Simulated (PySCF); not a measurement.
## How methods differ on the ionisation energy of Es⁹¹⁺

Es⁹¹⁺ [He] 2s2 2p4 (3P) → Es⁹²⁺ [He] 2s2 2p3 (4S), as a difference of total energies. Computed with PySCF 2.14 in an even-tempered Gaussian basis (18 s from 82 bohr⁻², ratio 2.2; 13 p from 110 bohr⁻², ratio 2.2; 5 d from 400 bohr⁻², ratio 2.4; 5 f from 610 bohr⁻², ratio 2.4; 4 g from 910 bohr⁻², ratio 2.4), with the spin-free X2C one-electron Hamiltonian (Gaussian nucleus). Correlated levels: nothing frozen; virtual orbitals above 40 to 60 times the deepest correlated orbital energy dropped. The calculations carry no spin-orbit coupling.

```json
{"method": "UHF", "ionisation energy (eV)": "32240.1"}
{"method": "LDA", "ionisation energy (eV)": "32226.1"}
{"method": "PBE", "ionisation energy (eV)": "32244.6"}
{"method": "PBE0", "ionisation energy (eV)": "32243.9"}
{"method": "r2SCAN", "ionisation energy (eV)": "32249.5"}
{"method": "BHandHLYP", "ionisation energy (eV)": "32244.5"}
{"method": "PW91", "ionisation energy (eV)": "32247.4"}
{"method": "MP2 (all electrons)", "ionisation energy (eV)": "32242.1"}
{"method": "SCS-MP2 (all electrons)", "ionisation energy (eV)": "32242.2"}
```

Spin-orbit coupling is strong in these open shells (close to jj coupling). The scalar numbers leave it out and a first-order estimate fails, so it can dominate the gap to the real levels.

For this ion Breit and QED terms and the two-electron picture change, all absent here, outweigh the differences among the correlated methods.

For comparison: 30700 ± 300 eV (theoretical estimate listed by NIST; NIST Atomic Spectra Database, ionization energies).
